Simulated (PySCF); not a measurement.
# Checking a proposed structure

A compound C5H6O2 gives the data below (simulated from a calculation) and was assigned the structure `COc1ccoc1`.

¹³C{¹H} NMR (computed): δ 159.2 (C), 145.9 (CH), 116.2 (CH), 111.7 (CH), 60.1 (CH2).

¹H NMR (300 MHz, computed): δ 7.37 (d, J = 2.3 Hz, 1H), 6.47 (dd, J = 3.6, 2.3 Hz, 1H), 6.31 (d, J = 3.6 Hz, 1H), 4.55 (s, 2H), 0.55 (br s, 1H).

[PySCF: geometry from PBE0-D3(BJ)/def2-SVP; shieldings: GIAO PBE0/pcSseg-1; spin–spin couplings from B3LYP/pcJ-1 (without the spin–dipole term); equivalent nuclei averaged; non-relativistic Hamiltonian; no solvent model; a single conformation]

Shifts are taken against calculated references (same method and geometry level): ¹H and ¹³C against TMS.

Q: Compare with the shifts computed for the proposed structure, pairing carbons in order of shift.

A: Mapped SMILES: `[CH3:1][O:2][c:3]1[cH:4][cH:5][o:6][cH:7]1`. Each H is labelled by its parent atom.

```json
{"atom": "C3", "computed for proposal": "155.1", "given list": "159.2", "difference": "-4.1"}
{"atom": "C5", "computed for proposal": "144.5", "given list": "145.9", "difference": "-1.4"}
{"atom": "C7", "computed for proposal": "128.9", "given list": "116.2", "difference": "+12.7"}
{"atom": "C4", "computed for proposal": "102.9", "given list": "111.7", "difference": "-8.8"}
{"atom": "C1", "computed for proposal": "56.2", "given list": "60.1", "difference": "-3.9"}
```

The rms difference is 7.4 ppm and the largest +12.7 ppm at C7 (aromatic CH next to the ring oxygen). The carbon types in order of shift don't match either: C, CH, CH, CH, CH3 for the proposal against C, CH, CH, CH, CH2 in the data. The proposal doesn't fit.

Q: Which isomer fits?

A: SMILES OCc1ccco1.

- Carbon types of the structure: 1 × C, 3 × CH, 1 × CH2, leaving 1 H on heteroatoms.
- δC 159.2: substituted aromatic carbon next to the ring oxygen.
- δC 145.9: aromatic CH next to the ring oxygen.
- δC 116.2, 111.7: aromatic CH.
- δC 60.1: sp3 CH2 bonded to O, on an aromatic ring; pulled downfield by the heteroatom.
- The protons at 6.31 and 6.47 share a coupling of 3.6 Hz (vicinal, an ortho-type coupling).

The data come from this structure; uniqueness wasn't tested.

The OH or NH signal is concentration- and solvent-dependent in practice; the value given is the gas-phase one. Splittings below 1 Hz are ignored in the labels, and close J values are merged. Unscaled 3J(H,H) at this level run about 9 % above measured values. Shifts are as computed. Against solution values, carbons near 30 ppm lie about +2 ppm off and those near 130 ppm about +4 ppm. Of 246 compounds with measured shifts, 49 miss one by over three times the rms of a fit or turn the order of signals round; such compounds aren't used in these exercises. Couplings to exchangeable protons are dropped.

Wall times with 13 atoms in the input: PBE0/pcSseg-1 NMR shielding (2 runs), 11 to 14 s each; B3LYP/pcJ-1 indirect spin-spin coupling, 22 s. They ran on one thread (processor not recorded). This isn't a like-for-like benchmark.
